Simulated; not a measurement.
Cr3+, configuration [Ar] 3d3 (the NIST ground configuration). All-electron calculation, scalar-relativistic Kohn-Sham, r2SCAN, spin-unpolarised, spherical densities, finite nucleus; meta-GGA in the generalised Kohn-Sham scheme; Fermi nuclear charge, rms radius 3.6452 fm. Program: a radial shooting solver on a logarithmic mesh with Libxc functionals.

Unscreened Slater integrals over Kohn-Sham orbitals (eV).

F0(3d,3d): 22.647
F2(3d,3d): 10.665
F4(3d,3d): 6.6735
F0(3d,3p): 24.208
F2(3d,3p): 11.604
G1(3d,3p): 14.414
G3(3d,3p): 8.7686
F0(3d,3s): 24.794
G2(3d,3s): 11.011
F0(3d,2p): 31.272
F2(3d,2p): 5.7436
G1(3d,2p): 4.1252
G3(3d,2p): 2.3363
F0(3p,3p): 26.174
F2(3p,3p): 13.184
F0(3p,3s): 26.847
G1(3p,3s): 17.876
F0(3p,2p): 35.495
F2(3p,2p): 6.9498
G0(3p,2p): 2.7128
G2(3p,2p): 2.8233
F0(3s,3s): 27.587
F0(3s,2p): 36.641
G1(3s,2p): 2.9740
F0(2p,2p): 95.784
F2(2p,2p): 45.034

Derived for the open shells (J is the average intra-shell exchange parameter used in DFT+U). 3d: Racah B = F2/49 - 5 F4/441 = 0.1420 eV, C = 35 F4/441 = 0.5296 eV, C/B = 3.73, F4/F2 = 0.626, J = (F2 + F4)/14 = 1.238 eV.

Cost: the run behind this needed 0.05 s on one thread (processor not recorded).
